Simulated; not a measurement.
Reactions of `CB(O)C(=N)S`.

Gas-phase electronic energies from the program, PBE0-D4/def2-TZVP geometries. CCSD(T)/CBS is the MP2 limit (def2-TZVPP, def2-QZVPP) plus CCSD(T) − MP2 in def2-TZVPP, frozen cores. This one scheme is used for every species. Double bonds are as drawn, so ΔE can hold a change between cis and trans. Functionals use def2-TZVPP. For Se outer-core shells are correlated without core-valence functions, which leaves a few kJ/mol of doubt a bond. Scalar relativity is left out up to krypton. Each species was taken in one conformer, which may not be the lowest.

```csv
reaction,CCSD(T)/CBS(def2) (kcal/mol)
`CB(O)C(=N)S` → `CNB(S)C=O`,-1.1
`CB(O)C(=N)S` + H₂S → `CB(O)S` + `N=CS`,-14.6
`CB(O)C(=N)S` → `CSC(=N)BO`,?
`CB(O)C(=N)S` + H₂ → `N=CS` + `CBO`,?
`CB(O)C(=N)S` + NH₃ → `CB(N)O` + `N=CS`,-23.2
`CB(O)C(=N)S` + `O/C=C\F` → `CB(O)/C=C/F` + `N=C(O)S`,-16.5
`CB(O)C(=N)S` + H₂Se → `CB(O)[SeH]` + `N=CS`,-13.5
`CB(O)C(=N)S` + CH₃SH → `CSB(C)O` + `N=CS`,-15.5
`CB(O)C(=N)S` + H₂O → `N=C(O)S` + `CBO`,?
`CB(O)C(=N)S` → `C=C(N)SBO`,-6.3
```

Task: Fill in the missing values. (Best estimate.)

Result: the program gave: `CB(O)C(=N)S` → `CSC(=N)BO`: +9.2 kcal/mol; `CB(O)C(=N)S` + H₂ → `N=CS` + `CBO`: -2.5 kcal/mol; `CB(O)C(=N)S` + H₂O → `N=C(O)S` + `CBO`: +8.0 kcal/mol.

Largest T1 diagnostic: 0.015, for `CSC(=N)BO`.

Wall times of runs on species here (2 to 12 atoms): PBE0-D4/def2-TZVPP single point (19 runs), 0.05 to 9.5 s each; PBE0-D4/def2-TZVP vibrational analysis (15 runs), 0.15 s to 3.8 min each. They ran on 2 to 4 threads of various AMD EPYC, Arm Neoverse and Intel Xeon processors (where recorded). Some hosts were shared with other jobs. The program was a development build.
